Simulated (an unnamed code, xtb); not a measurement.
**Relative energy of two isomers of C3H8Cl2Si2**

We compare a, `Cl[C@@H]1CC[SiH2][Si@H]1Cl`, a singlet, with b, `C/C([SiH3])=C(\Cl)[SiH2]Cl`, a singlet. Both are isolated molecules in the gas phase, relaxed with PBE-D3(BJ)/def2-SVP; the shapes shown needn't be the lowest conformers.

a (Å):

```xyz
15

C    -0.8749    1.2704   -1.1326
C     0.5855    1.0288   -1.5258
C     1.1973   -0.2160   -0.8426
Cl   -1.9047   -0.1847   -1.5675
Cl   -0.2296    3.1672    1.4242
Si    0.6721   -0.3258    1.0072
Si   -0.9921    1.3141    0.7815
H    -1.3153    2.1405   -1.6564
H     1.1403    1.9455   -1.2224
H     0.6787    0.9537   -2.6307
H     2.3007   -0.2199   -0.9475
H     0.8195   -1.1321   -1.3410
H     0.2127   -1.7044    1.3920
H     1.7571    0.1165    1.9504
H    -2.3988    1.1872    1.2780
```

b (Å):

```xyz
15

C     0.7636   -1.4800    0.1248
C    -0.1489   -0.3196   -0.1787
C    -0.7384   -0.1164   -1.3855
Cl   -0.4268   -1.2222   -2.7432
Cl   -3.5185    1.3344   -0.5142
Si   -0.4161    0.8907    1.2608
Si   -1.9444    1.2514   -1.8885
H     0.6764   -2.2794   -0.6359
H     1.8229   -1.1428    0.1491
H     0.5501   -1.9093    1.1263
H    -1.4048    0.3307    2.2450
H    -0.8640    2.2410    0.7849
H     0.9126    1.0311    1.9553
H    -2.5174    0.9183   -3.2285
H    -1.2792    2.5962   -1.9078
```

Task: Which of the two would you expect CCSD(T)/def2-SVP + ΔMP2/def2-TZVPP electronic energies to favour?

Result: Structure a; the calculation gives E(b) − E(a) = +20.9 kcal/mol.

Level by level:

```tsv
level	geometry	E(b) − E(a) (kcal/mol)	departure from the last row (kcal/mol)	job, with rough time for the two
PBE-D3(BJ)/def2-SVP	PBE-D3(BJ)/def2-SVP	+24.8	+3.9	optimisation, 2.2 min
HF/def2-SVP	PBE-D3(BJ)/def2-SVP	+19.2	−1.6	part of the CCSD(T) run
MP2/def2-SVP	PBE-D3(BJ)/def2-SVP	+21.8	+0.9	part of the CCSD(T) run
CCSD(T)/def2-SVP	PBE-D3(BJ)/def2-SVP	+20.4	−0.4	single point
CCSD(T)/def2-SVP + ΔMP2/def2-TZVPP	PBE-D3(BJ)/def2-SVP	+20.9		single point, 1.9 min
```

As drawn, b has 1 C=C, 2 Si–H in place of 1 C–C, 1 Si–Si, 2 C–H. Structure a has a 5-membered ring, b no ring.

The levels shown agree on the order. The largest departure from CCSD(T)/def2-SVP + ΔMP2/def2-TZVPP is that of PBE-D3(BJ)/def2-SVP, 3.9 kcal/mol. Levels run at GFN2-xTB geometries aren't shown. The last row adds to CCSD(T) the change of the MP2 difference between the two basis sets, here +0.4 kcal/mol.

With thermal terms from frequencies at re-optimised GFN2-xTB minima (ideal gas, soft modes damped towards free rotors, one conformer each, 298.15 K, 1 atm): the zero-point term adds −5.1 kcal/mol; ΔH is +16.9 and ΔG +14.2 kcal/mol.

The correlated steps freeze 23 core orbitals. Mirror images aren't counted in ΔG. Run with the unnamed code, xtb 6.7.1; the last row on 4 threads of Arm Neoverse V1 on a shared host.
